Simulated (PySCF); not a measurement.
**Spinor energies of Md⁶⁶⁺ (mendelevium, charge +66)**

Start: [Ar] 3d10 4s2 4p5; 4p1/2 filled at m_j = -1/2, +1/2; 4p3/2 filled at m_j = -1/2, +1/2, +3/2. Calculated with PySCF 2.14 in an even-tempered Gaussian basis (15 s from 13 bohr⁻², ratio 2.8; 14 p from 17 bohr⁻², ratio 2.8; 9 d from 29 bohr⁻², ratio 2.8; 4 f from 71 bohr⁻², ratio 3): generalised Hartree-Fock with the X2C-1e Hamiltonian and a Gaussian nucleus; spin-orbit coupling (SO) screened by Boettger's factors.

```tsv
spinor shell	electrons	ε, screened SO (eV)	weight of nominal j (screened SO)	rms radius, screened SO (bohr)
1s1/2	2	-150607.7	1.000	0.0131
2s1/2	2	-32755.2	1.000	0.0533
2p1/2	2	-31820.1	1.000	0.0442
2p3/2	4	-25653.9	1.000	0.0550
3s1/2	2	-11499.8	1.000	0.135
3p1/2	2	-11089.2	1.000	0.128
3p3/2	4	-9560.5	1.000	0.147
3d3/2	4	-8955.4	1.000	0.126
3d5/2	6	-8660.0	1.000	0.131
4s1/2	2	-5477.8	1.000	0.283
4p1/2	2	-5304.9	1.000	0.273
4p3/2	3	-4795.1	1.000	0.296
```

| quantity | screened SO |
| --- | --- |
| E (hartree) | -31945.97519 |
| M_J | 3/2 |
| ⟨J²⟩ | 3.750 |
| ⟨L²⟩ | 2.284 |
| ⟨S²⟩ | 1.035 |

Each row is a mean over spinors that exchange with the open shell spreads, by up to 19.111 eV (4s1/2).

Breit and QED terms are absent; they matter most for the inner s and p1/2 levels.

Densities and radii are taken from the X2C orbitals without a picture-change correction, which distorts them close to the nucleus.
